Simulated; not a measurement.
The numbers below are computed, except where a source is named.
The platinum ion Pt7+, configuration [Xe] 4f(5/2: 6, 7/2: 7) 5d(3/2: 4, 5/2: 0) (not the ground configuration). Code: a radial shooting solver on a logarithmic mesh with Libxc functionals. Model: Dirac Kohn-Sham, relativistic LDA (MacDonald-Vosko exchange, VWN5 correlation), spin-unpolarised, spherical densities, finite nucleus; Fermi nuclear charge, rms radius 5.427 fm.

Normalised radial functions P(r) = r R(r) (large component), r in bohr:

| r | 5p1/2 | 5p3/2 | 5d5/2 |
|---|---|---|---|
| 0.0007354 | 0.0067 | 0.0008 | 0.0000 |
| 0.001124 | 0.0103 | 0.0018 | 0.0000 |
| 0.001703 | 0.0161 | 0.0039 | 0.0000 |
| 0.002582 | 0.0258 | 0.0084 | 0.0001 |
| 0.003914 | 0.0423 | 0.0176 | 0.0003 |
| 0.005981 | 0.0709 | 0.0365 | 0.0009 |
| 0.009067 | 0.1168 | 0.0716 | 0.0029 |
| 0.01374 | 0.1851 | 0.1312 | 0.0089 |
| 0.02083 | 0.2673 | 0.2157 | 0.0254 |
| 0.03184 | 0.3189 | 0.2956 | 0.0673 |
| 0.04826 | 0.2370 | 0.2751 | 0.1526 |
| 0.07316 | -0.0623 | 0.0391 | 0.2786 |
| 0.1109 | -0.4122 | -0.3351 | 0.3510 |
| 0.1695 | -0.2748 | -0.3516 | 0.1594 |
| 0.2569 | 0.4352 | 0.2865 | -0.3073 |
| 0.3894 | 0.5412 | 0.6009 | -0.5010 |
| 0.5903 | -0.5106 | -0.2762 | 0.0691 |
| 0.8948 | -1.1975 | -1.1261 | 0.8507 |
| 1.367 | -0.7113 | -0.8133 | 0.9369 |
| 2.073 | -0.1470 | -0.2044 | 0.4215 |
| 3.142 | -0.0077 | -0.0137 | 0.0655 |

5p1/2: eigenvalue -173.13 eV, 3 radial nodes at r = 0.0683, 0.202, 0.496 bohr, <r> = 0.985 bohr, 90 % of the charge inside 1.41 bohr. 5p3/2: eigenvalue -156.05 eV, 3 radial nodes at r = 0.0765, 0.219, 0.535 bohr, <r> = 1.06 bohr, 90 % of the charge inside 1.52 bohr. 5d5/2 (empty): eigenvalue -101.49 eV, 2 radial nodes at r = 0.198, 0.570 bohr, <r> = 1.29 bohr, 90 % of the charge inside 1.88 bohr.

Cost: the calculation behind this took 0.16 s of wall time on one thread (processor not recorded).
